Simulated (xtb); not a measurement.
xtb input (GFN2-xTB):

```bash
xtb mol.xyz --gfn 2 --ohess tight --chrg -1 --uhf 0
```
mol.xyz:
```
5

C     -1.01749138     0.19444537     0.12397908
C      0.31343183     0.20620051    -0.07163504
Cl     1.18513719    -1.24448353    -0.07909629
Cl     1.15210655     1.66697302    -0.21084351
H     -1.54900508    -0.80066407     0.21381424
```

Output:

```
-----------------------------------------------------------
     |                   =====================                   |
     |                           x T B                           |
     |                   =====================                   |
     |                         S. Grimme                         |
     |          Mulliken Center for Theoretical Chemistry        |
     |                    University of Bonn                     |
      -----------------------------------------------------------

   xtb is free software: you can redistribute it and/or modify it under
   the terms of the GNU Lesser General Public License as published by
   the Free Software Foundation, either version 3 of the License, or
   (at your option) any later version.

   xtb is distributed in the hope that it will be useful,
   but WITHOUT ANY WARRANTY; without even the implied warranty of
   MERCHANTABILITY or FITNESS FOR A PARTICULAR PURPOSE.  See the
   GNU Lesser General Public License for more details.

   Cite this work as:
   * C. Bannwarth, E. Caldeweyher, S. Ehlert, A. Hansen, P. Pracht,
     J. Seibert, S. Spicher, S. Grimme, WIREs Comput. Mol. Sci., 2020, 11,
     e01493. DOI: 10.1002/wcms.1493

   for GFN2-xTB:
   * C. Bannwarth, S. Ehlert and S. Grimme., J. Chem. Theory Comput., 2019,
     15, 1652-1671. DOI: 10.1021/acs.jctc.8b01176
   for GFN1-xTB:
   * S. Grimme, C. Bannwarth, P. Shushkov, J. Chem. Theory Comput., 2017,
     13, 1989-2009. DOI: 10.1021/acs.jctc.7b00118
   for GFN0-xTB:
   * P. Pracht, E. Caldeweyher, S. Ehlert, S. Grimme, ChemRxiv, 2019, preprint.
     DOI: 10.26434/chemrxiv.8326202.v1
   for GFN-FF:
   * S. Spicher and S. Grimme, Angew. Chem. Int. Ed., 2020, 59, 15665-15673.
     DOI: 10.1002/anie.202004239

   for ALPB and GBSA implicit solvation:
   * S. Ehlert, M. Stahn, S. Spicher, S. Grimme, J. Chem. Theory Comput.,
     2021, 17, 4250-4261. DOI: 10.1021/acs.jctc.1c00471

   for ddCOSMO and CPCM-X implicit solvation:
   * M. Stahn, S. Ehlert, S. Grimme, J. Phys. Chem. A,
     2023, XX, XXXX-XXXX. DOI: 10.1021/acs.jpca.3c04382

   for DFT-D4:
   * E. Caldeweyher, C. Bannwarth and S. Grimme, J. Chem. Phys., 2017,
     147, 034112. DOI: 10.1063/1.4993215
   * E. Caldeweyher, S. Ehlert, A. Hansen, H. Neugebauer, S. Spicher,
     C. Bannwarth and S. Grimme, J. Chem. Phys., 2019, 150, 154122.
     DOI: 10.1063/1.5090222
   * E. Caldeweyher, J.-M. Mewes, S. Ehlert and S. Grimme, Phys. Chem. Chem. Phys.
     2020, 22, 8499-8512. DOI: 10.1039/D0CP00502A

   for sTDA-xTB:
   * S. Grimme and C. Bannwarth, J. Chem. Phys., 2016, 145, 054103.
     DOI: 10.1063/1.4959605

   in the mass-spec context:
   * V. Asgeirsson, C. Bauer and S. Grimme, Chem. Sci., 2017, 8, 4879.
[...]
      molecular mass/u    :       95.9352877
   center of mass at/Å    :        1.4911454       0.3057866      -0.0779701
  moments of inertia/u·Å² :        0.1385861E+02   0.3936638E+03   0.4075157E+03
rotational constants/cm⁻¹ :        0.1216402E+01   0.4282241E-01   0.4136683E-01

 * 3 selected distances

     #   Z          #   Z                                           value/Å
     1   6 C        2   6 C                                       1.2030089
     2   6 C        4  17 Cl                                      1.6420291 (max)
     1   6 C        5   1 H                                       1.0477661 (min)

 * 3 distinct bonds (by element types)

   Z      Z             #   av. dist./Å        max./Å        min./Å
   1 H    6 C           1     1.0477661     1.0477661     1.0477661
   6 C    6 C           1     1.2030089     1.2030089     1.2030089
   6 C   17 Cl          1     1.6420291     1.6420291     1.6420291

           -------------------------------------------------
          |               Frequency Printout                |
           -------------------------------------------------
 projected vibrational frequencies (cm⁻¹)
eigval :       -0.00    -0.00    -0.00     0.00     0.00     0.00
eigval :       24.44   126.36   299.98   304.67   550.58   565.59
eigval :      702.43  2216.03  3395.13
 reduced masses (amu)
   1: 16.09   2: 33.67   3: 34.72   4: 33.24   5: 25.04   6: 19.43   7: 26.45   8: 32.41
   9: 13.03  10: 13.24  11:  2.92  12:  2.61  13: 21.38  14: 11.14  15:  2.45
 IR intensities (km·mol⁻¹)
   1:  1.07   2: 12.46   3: 17.17   4:  7.07   5:  5.14   6:  3.62   7:  3.48   8: 49.31
   9:  0.23  10:  0.19  11: 31.62  12: 38.27  13:  2.84  14:112.96  15: 11.57
 Raman intensities (Ä⁴*amu⁻¹)
   1:  0.00   2:  0.00   3:  0.00   4:  0.00   5:  0.00   6:  0.00   7:  0.00   8:  0.00
   9:  0.00  10:  0.00  11:  0.00  12:  0.00  13:  0.00  14:  0.00  15:  0.00
 output can be read by thermo (or use thermo option).
Molecule has the following symmetry elements: (sigma)
It seems to be the Cs point group
 writing <g98.out> molden fake output.
 recommended (thermochemical) frequency scaling factor: 1.0
           -------------------------------------------------
          |             Thermodynamic Functions             |
           -------------------------------------------------

cs  symmetry found (for desy threshold:  0.10E+00) used in thermo

          ...................................................
          :                      SETUP                      :
          :.................................................:
          :  # frequencies                           9      :
          :  # imaginary freq.                       0      :
          :  linear?                             false      :
          :  only rotor calc.                    false      :
          :  symmetry                               cs      :
          :  rotational number                       1      :
          :  scaling factor                  1.0000000      :
          :  rotor cutoff                   50.0000000 cm⁻¹ :
          :  imag. cutoff                  -20.0000000 cm⁻¹ :
          :.................................................:

    mode    ω/cm⁻¹     T·S(HO)/kcal·mol⁻¹    T·S(FR)/kcal·mol⁻¹   T·S(vib)
   ------------------------------------------------------------------------
       1     24.44    -1.85939 (  5.40%)    -1.26789 ( 94.60%)    -1.29982
       2    126.36    -0.89465 ( 97.61%)    -0.78175 (  2.39%)    -0.89195
       3    299.98    -0.42248 ( 99.92%)    -0.52571 (  0.08%)    -0.42256
   ------------------------------------------------------------------------

   temp. (K)  partition function   enthalpy   heat capacity  entropy
                                   cal/mol     cal/K/mol   cal/K/mol   J/K/mol
 298.15  VIB   39.8                 1813.956      9.363     11.520
         ROT  0.114E+06              888.752      2.981     26.119
         INT  0.453E+07             2702.708     12.344     37.639
         TR   0.909E+27             1481.254      4.968     39.576
         TOT                        4183.9624    17.3123    77.2149   323.0671

       T/K    H(0)-H(T)+PV         H(T)/Eh          T*S/Eh         G(T)/Eh
   ------------------------------------------------------------------------
    298.15    0.666757E-02    0.253149E-01    0.366873E-01   -0.113724E-01
   ------------------------------------------------------------------------

         :::::::::::::::::::::::::::::::::::::::::::::::::::::
         ::                  THERMODYNAMIC                  ::
         :::::::::::::::::::::::::::::::::::::::::::::::::::::
         :: total free energy         -14.066051290529 Eh   ::
         ::.................................................::
         :: total energy              -14.054678884937 Eh   ::
         :: zero point energy           0.018647307654 Eh   ::
         :: G(RRHO) w/o ZPVE           -0.030019713247 Eh   ::
         :: G(RRHO) contrib.           -0.011372405593 Eh   ::
         :::::::::::::::::::::::::::::::::::::::::::::::::::::

optimized geometry written to: xtbopt.xyz

           -------------------------------------------------
          | TOTAL ENERGY              -14.054678884937 Eh   |
          | TOTAL ENTHALPY            -14.029364008822 Eh   |
          | TOTAL FREE ENERGY         -14.066051290529 Eh   |
          | GRADIENT NORM               0.004019442373 Eh/α |
          | HOMO-LUMO GAP               3.855357957907 eV   |
           -------------------------------------------------
########################################################################
[WARNING] Runtime exception occurred
-1- hessian_numhess: Hessian on incompletely optimized geometry!
########################################################################

------------------------------------------------------------------------
------------------------------------------------------------------------
 total:
Note: The following floating-point exceptions are signalling: IEEE_UNDERFLOW_FLAG IEEE_DENORMAL
normal termination of xtb
 SCF:
 ANC optimizer:
 analytical hessian:
```

The starting 2,2-dichlorovinyl anion did not survive the GFN2-xTB optimisation: one chlorine left as chloride (charge −0.99 e) and ended next to the chlorine of the chloroacetylene that remains. The frequencies and thermochemistry above belong to this Cl⁻···ClC≡CH complex, at a geometry that xtb flags as incompletely optimised, so the softest modes and the entropy are unreliable.
